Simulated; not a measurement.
Species: the promethium ion Pm54+. Configuration: [He] 2s1 2p3 3p1 (not the ground configuration).

Method: Dirac Kohn-Sham, LDA (Slater exchange, VWN5 correlation), spin-unpolarised, spherical densities, finite nucleus; open shells are shared between the two j in proportion to 2j + 1; Fermi nuclear charge, rms radius 4.962 fm; computed with a radial shooting solver on a logarithmic mesh with Libxc functionals.

Energy parts (hartree):
part                       energy
total                  -5816.3822
kinetic                 6419.6534
electron-nucleus      -12489.3356
Hartree                  320.5246
exchange-correlation     -67.2246

Orbitals (lengths in bohr, moments of r in powers of bohr):
orbital      occ.  eigenvalue (hartree)      <r^4>  small-component weight
1s1/2           2             -1841.225  1.398e-06                5.14e-02
2s1/2           1             -432.5531  0.0001905                1.22e-02
2p1/2           1             -424.2385  0.0001137                1.21e-02
2p3/2           2             -401.4825  0.0001430                1.14e-02
3s1/2           0             -182.9194   0.004642                5.06e-03
3p1/2    0.333333             -180.0932   0.003795                5.01e-03
3p3/2    0.666667             -173.6800   0.004396                4.82e-03
3d3/2           0             -170.5261   0.002444                4.73e-03
3d5/2           0             -168.7959   0.002569                4.67e-03

The highest occupied level is 3p3/2 at -4726.1 eV. The configuration is held as typed, so some empty levels lie below it. Summed over all electrons, <r^2> = 0.08974 bohr^2, which gives a Langevin (diamagnetic) susceptibility term of -0.0711 x 10^-6 cm^3/mol. The electron density at the nucleus is 4.521e+05 e/bohr^3.

The run behind this took 0.04 s (wall time) on one thread (processor not recorded).
